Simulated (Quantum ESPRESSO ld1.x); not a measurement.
All-electron atom: Po V in [Hg] (the NIST ground configuration).

All-electron calculation, Dirac Kohn-Sham, revPBE, spin-unpolarised, spherical densities, point nucleus. Program: ld1.x of Quantum ESPRESSO 7.5.

Energy parts (eV):
part                    energy
total                  -605317
kinetic                 711541
electron-nucleus      -1534482
Hartree                 228683
exchange-correlation    -11058

Orbitals (lengths in bohr, moments of r in powers of bohr; <r^-3> diverges for s and p1/2):
orbital  occ.  eigenvalue (eV)   <1/r>      <r>       <r^4>  <r^-3>
1s1/2       2         -93158.0   105.4  0.01553   3.130e-07       -
2s1/2       2         -16830.9   26.16  0.06464  0.00004440       -
2p1/2       2         -16176.2   26.08  0.05291  0.00002605       -
2p3/2       4         -13719.2   20.52  0.06208  0.00004326   25470
3s1/2       2         -4115.27   9.581   0.1681    0.001597       -
3p1/2       2         -3819.89   9.484   0.1587    0.001378       -
3p3/2       4         -3267.84   8.026   0.1754    0.002000    6076
3d3/2       4         -2787.17   7.927   0.1521    0.001301    1070
3d5/2       6         -2670.64   7.608   0.1571    0.001452   863.6
4s1/2       2         -988.482   4.077   0.3698     0.03439       -
4p1/2       2         -859.575   3.965   0.3704     0.03602       -
4p3/2       4         -722.625   3.462   0.4052     0.05121    1516
4d3/2       4         -513.822   3.269   0.4079     0.05783   244.0
4d5/2       6         -488.273   3.158   0.4189     0.06410   192.3
4f5/2       6         -216.744   2.837   0.4260     0.08900   43.54
4f7/2       8         -210.764   2.794   0.4320     0.09403   41.16
5s1/2       2         -212.018   1.720   0.8098      0.7694       -
5p1/2       2         -166.685   1.600   0.8589       1.008       -
5p3/2       4         -139.527   1.416   0.9453       1.483   297.1
5d3/2       4         -75.4856   1.156    1.136       3.461   34.40
5d5/2       6         -71.9624   1.116    1.171       3.920   26.59
6s1/2       2         -53.6657  0.6904    1.884       22.30       -

The highest occupied level is 6s1/2 at -53.666 eV. Summed over all electrons, <r^2> = 37.40 bohr^2, which gives a Langevin (diamagnetic) susceptibility term of -29.6 x 10^-6 cm^3/mol.

Cost: the calculation behind this needed 1.2 s of wall time on one thread (processor not recorded).
